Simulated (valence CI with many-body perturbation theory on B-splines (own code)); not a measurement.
# U¹⁰⁺: calculated level list

Level of theory: relativistic CI+MBPT: four valence electrons over a frozen Dirac-Fock core [Xe] 4f14 5d10, radial functions for each j: 7 s, 7 p, 7 d, 7 f, 4 g, 2 h, with the one-electron correlation potential Σ1 (screened to all orders), the two-electron term Σ2, the three-electron term Σ3, Breit, model QED; selected single and double excitations, second order for the rest, scaled by the run's own slope (own B-spline code, finite nucleus).

No measured levels were compared; by estimate levels hold to about 250 cm⁻¹ or 0.2 % of their energy and the worst to 1 %, as in measured heavy ions of charge 2 to 7; those with d or f electrons hold less well. Among the levels kept, up to 380 cm⁻¹ of a level comes from second order outside the variational space, and about a tenth of that is noise between levels of different J, which matters for small intervals. Excitations out of the core, of the other parity, are not computed and may begin above about 70.7 eV (a cautious bound); beyond it only levels of the ground parity were kept, without lifetimes.

Levels 1 to 45 of 205, with energies above the lowest level, (6s^2 6p1/2^2) J=0. "Leading %" is the weight of the configuration and term that name the level; weights of strongly mixed levels are sums over their largest components and can fall short, so below about 35 % the name and the second component can differ from the true leading terms, or belong to a minority configuration. In the jj column 3d3/2^4 stands for four electrons in 3d with j = 3/2.

```
No.  Configuration  Term  J  E (cm⁻¹)  Leading %                   Leading jj      g
  1        6s2.6p2    3P  0         0         72          6s^2 6p1/2^2 (98 %)       
  2        6s2.6p2    3P  1     99302         99      6s^2 6p1/2 6p3/2 (99 %)  1.500
  3        6s2.6p2    1D  2    105880         59      6s^2 6p1/2 6p3/2 (95 %)  1.180
  4      5f.6s2.6p    3G  3    142990         70      5f5/2 6s^2 6p1/2 (99 %)  0.830
  5      5f.6s2.6p    3F  2    152860         51      5f5/2 6s^2 6p1/2 (94 %)  0.874
  6      5f.6s2.6p    3D  3    155690         47      5f7/2 6s^2 6p1/2 (98 %)  1.183
  7      5f.6s2.6p    3G  4    158380         45      5f7/2 6s^2 6p1/2 (98 %)  1.094
  8        6s2.6p2    3P  2    212940         59          6s^2 6p3/2^2 (95 %)  1.295
  9        6s2.6p2    1S  0    231150         70          6s^2 6p3/2^2 (96 %)       
 10      5f.6s2.6p    3F  3    249200         38      5f5/2 6s^2 6p3/2 (95 %)  0.966
 11      5f.6s2.6p    3G  4    255200         48      5f5/2 6s^2 6p3/2 (59 %)  1.141
 12      5f.6s2.6p    3D  2    256910         50      5f5/2 6s^2 6p3/2 (96 %)  0.948
 13      5f.6s2.6p    3D  1    261690         98      5f5/2 6s^2 6p3/2 (98 %)  0.498
 14      5f.6s2.6p    3G  5    261930         98      5f7/2 6s^2 6p3/2 (98 %)  1.200
 15      5f.6s2.6p    3D  3    262050         50      5f7/2 6s^2 6p3/2 (95 %)  1.185
 16      5f.6s2.6p    1G  4    266880         65      5f7/2 6s^2 6p3/2 (57 %)  1.063
 17         6s.6p3   3P°  2    267420         40      6s 6p1/2^2 6p3/2 (92 %)  1.618
 18      5f.6s2.6p    1D  2    276530         61      5f7/2 6s^2 6p3/2 (92 %)  1.033
 19         6s.6p3   3D°  1    292160         41      6s 6p1/2^2 6p3/2 (89 %)  1.013
 20        5f2.6s2    3H  4    300560         91          5f5/2^2 6s^2 (92 %)  0.815
 21        5f2.6s2    3F  2    307200         90          5f5/2^2 6s^2 (79 %)  0.696
 22        5f2.6s2    3H  5    307440         98      5f5/2 5f7/2 6s^2 (98 %)  1.033
 23      5f.6s.6p2   5G°  2    308440         44      5f5/2 6s 6p1/2^2 (91 %)  0.602
 24      5f.6s.6p2   5G°  3    312230         26      5f5/2 6s 6p1/2^2 (79 %)  1.105
 25        5f2.6s2    3F  3    312390         98      5f5/2 5f7/2 6s^2 (98 %)  1.083
 26        5f2.6s2    3F  4    313240         55      5f5/2 5f7/2 6s^2 (90 %)  1.129
 27        5f2.6s2    3H  6    313810         95          5f7/2^2 6s^2 (69 %)  1.160
 28        5f2.6s2    1G  4    322050         52          5f7/2^2 6s^2 (93 %)  1.104
 29      5f.6s.6p2   3F°  4    322190         28      5f7/2 6s 6p1/2^2 (92 %)  1.292
 30        5f2.6s2    1D  2    325130         52      5f5/2 5f7/2 6s^2 (73 %)  1.174
 31        5f2.6s2    3P  0    325520         93          5f5/2^2 6s^2 (76 %)       
 32        5f2.6s2    3P  1    328540         98      5f5/2 5f7/2 6s^2 (98 %)  1.500
 33        5f2.6s2    1I  6    328950         95      5f5/2 5f7/2 6s^2 (69 %)  1.005
 34      5f.6s.6p2   3G°  3    333070         34      5f7/2 6s 6p1/2^2 (79 %)  0.989
 35        5f2.6s2    3P  2    334790         59          5f7/2^2 6s^2 (88 %)  1.295
 36      6s2.6p.6d   3F°  2    349580         66      6s^2 6p1/2 6d3/2 (89 %)  0.777
 37         6s.6p3   5S°  2    355110         39      6s 6p1/2 6p3/2^2 (76 %)  1.508
 38        5f2.6s2    1S  0    362970         91          5f7/2^2 6s^2 (75 %)       
 39         6s.6p3   3D°  3    367570         53      6s 6p1/2 6p3/2^2 (53 %)  1.250
 40      6s2.6p.6d   3D°  1    370460         51      6s^2 6p1/2 6d3/2 (85 %)  0.875
 41      6s2.6p.6d   3P°  2    382920         30      6s^2 6p1/2 6d5/2 (64 %)  1.207
 42      6s2.6p.6d   3F°  3    385420         32      6s^2 6p1/2 6d5/2 (46 %)  1.134
 43         6s.6p3   3P°  0    388230         89      6s 6p1/2 6p3/2^2 (89 %)       
 44         6s.6p3   3P°  1    395660         24      6s 6p1/2 6p3/2^2 (57 %)  1.041
 45      5f.6s.6p2   5G°  3    395690         35  5f5/2 6s 6p1/2 6p3/2 (72 %)  1.100
```

The ionisation energy to 6s2.6p 2P°_1/2 of the next ion comes out as 158.64 eV (NIST: 158 ± 2.4 eV (theoretical)). All 205 levels together are meant to be complete up to 569860 cm⁻¹.

The run behind this took 9.4 min of wall time on one thread of Intel Xeon at 2.3 GHz. The host was shared with other jobs, which can slow a run.
